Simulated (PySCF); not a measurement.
## Field gradients at the hydrogen positions

Species: C5H8F2O.
Z-matrix (Å and degrees, GFN2-xTB geometry), rows numbered from 1:
```
F 
C   1  1.3744
C   2  1.5232  1  111.28
C   3  1.5284  2  107.78  1  -177.72
C   4  1.5268  3  109.46  2    55.69
O   5  1.4284  4  111.88  3   -56.08
C   6  1.3717  5  113.40  4    57.79
F   7  1.3823  2  108.91  1    58.57
H   2  1.0982  1  106.51  3   121.63
H   3  1.0922  2  108.60  1   -57.95
H   3  1.0907  2  109.98  1    60.61
H   4  1.0920  3  109.59  2   -64.17
H   4  1.0898  3  110.43  2   176.23
H   5  1.0968  4  110.16  3    65.50
H   5  1.0906  4  111.61  3  -173.00
H   7  1.0975  2  111.78  1   -58.52
```

Level: PBE0/pcSseg-1 (PySCF, non-relativistic); Q(2H) = 0.00286 b; rigid geometry, the same for H and D, with no vibrational averaging.

**Question.** Rank these positions by the coupling χzz of a deuteron there, largest first.
A. H10 (methylene hydrogen)
B. H11 (methylene hydrogen)
C. H16 (methine hydrogen)
D. H14 (methylene hydrogen)

**Answer.** B (205 kHz), A (201 kHz), D (191 kHz), C (186 kHz).

**Question.** What are Vzz, η and χzz (234.96 MHz × Q × Vzz) at all hydrogens?

**Answer.** 
```json
{"atom": "H9", "bonded to": "C2", "bond length (Å)": "1.098", "Vzz (au)": "0.2787", "η": "0.06", "χzz (kHz)": "187"}
{"atom": "H10", "bonded to": "C3", "bond length (Å)": "1.092", "Vzz (au)": "0.2985", "η": "0.01", "χzz (kHz)": "201"}
{"atom": "H11", "bonded to": "C3", "bond length (Å)": "1.091", "Vzz (au)": "0.3057", "η": "0.02", "χzz (kHz)": "205"}
{"atom": "H12", "bonded to": "C4", "bond length (Å)": "1.092", "Vzz (au)": "0.3015", "η": "0.02", "χzz (kHz)": "203"}
{"atom": "H13", "bonded to": "C4", "bond length (Å)": "1.090", "Vzz (au)": "0.3078", "η": "0.02", "χzz (kHz)": "207"}
{"atom": "H14", "bonded to": "C5", "bond length (Å)": "1.097", "Vzz (au)": "0.2839", "η": "0.06", "χzz (kHz)": "191"}
{"atom": "H15", "bonded to": "C5", "bond length (Å)": "1.091", "Vzz (au)": "0.2990", "η": "0.06", "χzz (kHz)": "201"}
{"atom": "H16", "bonded to": "C7", "bond length (Å)": "1.097", "Vzz (au)": "0.2767", "η": "0.04", "χzz (kHz)": "186"}
```

**Question.** How does χzz go with the bond length over the 8 C–H bonds?

**Answer.** A straight-line fit has a slope of -23.5 kHz for each 0.01 Å, with a correlation coefficient of -0.98, over lengths from 1.090 to 1.098 Å. The longer bonds have the smaller couplings here.

**Question.** A static deuteron (I = 1) shows a doublet split by (3/2)χ, (3/4)χ(1 + η) and (3/4)χ(1 − η) with the field along z, y and x of the gradient. What are these for H14?

**Answer.** With |χ| = 190.8 kHz and η = 0.056: 286, 151 and 135 kHz, to first order and without motion.

Isolated species at its GFN2-xTB geometry (one conformer only). GFN2-xTB bond lengths can be off by several hundredths of an ångström, more for odd bonds, and the gradients follow them. The basis is small and wasn't made for field gradients, so the couplings can be 20 % off.

The PBE0/pcSseg-1 NMR shielding run behind this (16 atoms in its input) took 27 s on one thread of Arm Neoverse V1, with a peak memory of 0.8 GiB. The host was shared, so the time is rough.
